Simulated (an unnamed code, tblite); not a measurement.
Cost and result up the ladder for Ge(CF3)2Cl2 (GeC2Cl2F6) (11 atoms). The state is a singlet with charge 0. Geometry: r2SCAN-D4/def2-SVP.

```xyz
11

Ge   -0.179    0.718   -0.101
C    -0.192   -0.205    1.672
F    -0.519    0.636    2.658
F     1.020   -0.715    1.934
F    -1.078   -1.212    1.664
C     0.374   -0.521   -1.569
F    -0.436   -1.591   -1.597
F     1.627   -0.951   -1.367
F     0.321    0.079   -2.762
Cl    1.211    2.336   -0.017
Cl   -2.150    1.425   -0.515
```

The unnamed code on 4 threads of Arm Neoverse V2 on a shared host; xTB runs through tblite. Times are rough, summed over both states, and most runs start from the orbitals of an earlier one. PBE0-D4/def2-TZVP serves as the yardstick here, not as an exact answer. The other state is a doublet.

The xTB rows come from tblite.

Raw xTB energies of ions are shifted by several eV.

```
                         level  functions  wall time  vertical IE (eV)  difference from PBE0-D4/def2-TZVP (eV)
                      GFN1-xTB         59          -             15.41                                    4.11
                      GFN2-xTB         59          -             15.40                                    4.10
PBE-D4/def2-TZVP (with forces)        370       23 s             10.56                                   -0.74
             PBE0-D4/def2-TZVP        370       56 s             11.30                                    0.00
```

Wall-clock times with 11 atoms in the input: PBE-D4/def2-TZVP single point in the unnamed code (2 runs), 8 to 15 s each on 4 threads; PBE0-D4/def2-TZVP single point in the unnamed code (2 runs), 17 to 39 s each on 4 threads. They ran on Arm Neoverse V2. The machines were shared, so the times are rough. The unnamed code was a development build.
